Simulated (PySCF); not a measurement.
Isomers of C2H10AlAs, mass 135.981 u with the commonest isotopes. Method used: PBE0-D3(BJ)/def2-SVP geometry optimisation, gas phase in PySCF. One conformer each, none proved a minimum here; rigid rotors.

**Question.** Order these by out-of-plane moment Σ m c² = (Ia + Ib − Ic)/2, largest first.
A. `[CH3:1][CH2:2][AsH2+:3][AlH3-:4]` with C1–C2–As3–Al4 180°
B. `[CH3:1][CH2:2][AlH2-:3][AsH3+:4]` with C1–C2–Al3–As4 -56°
C. `[CH3][AlH-]([CH3])[AsH3+]`

**Answer.** C (21.46 u·Å²), B (15.31 u·Å²), A (9.56 u·Å²).

**Question.** Order these by rotational constant C, smallest first.
A. `[CH3:1][CH2:2][AlH2-:3][AsH3+:4]` with C1–C2–Al3–As4 -56°
B. `[CH3:1][CH2:2][AsH2+:3][AlH3-:4]` with C1–C2–As3–Al4 180°
C. `[AsH3+][AlH-]([CH3])[CH3]`

**Answer.** A (1267 MHz), C (1304 MHz), B (1331 MHz).

**Question.** Order these by rotational constant A, smallest first.
A. `[CH3][AlH-]([CH3])[AsH3+]`
B. `[CH3:1][CH2:2][AlH2-:3][AsH3+:4]` with C1–C2–Al3–As4 -56°
C. `[CH3:1][CH2:2][AsH2+:3][AlH3-:4]` with C1–C2–As3–Al4 180°

**Answer.** A (4184 MHz), B (4727 MHz), C (9118 MHz).

| SMILES | point group | Ia (u·Å²) | Ib (u·Å²) | Ic (u·Å²) | κ | μa (D) | μb (D) | μc (D) |
| --- | --- | --- | --- | --- | --- | --- | --- | --- |
| C[CH2][AlH2-][AsH3+] | C1 | 106.92 | 322.52 | 398.82 | -0.83 | 2.73 | 2.34 | 0.48 |
| [CH3][AlH-]([CH3])[AsH3+] | near Cs | 120.80 | 309.56 | 387.44 | -0.77 | 3.26 | 0.03 | 1.21 |
| CC[AsH2+][AlH3-] | – | 55.43 | 343.28 | 379.59 | -0.96 | 5.09 | 0.84 | 0.00 |

Cost: 3 timed runs behind this (PBE0-D3(BJ)/def2-SVP geometry optimisation; inputs of 14 atoms) needed 2.3 to 5.1 min of wall time each, on one thread of Arm Neoverse N1 (where recorded). Some hosts were shared with other jobs, which can slow a run.
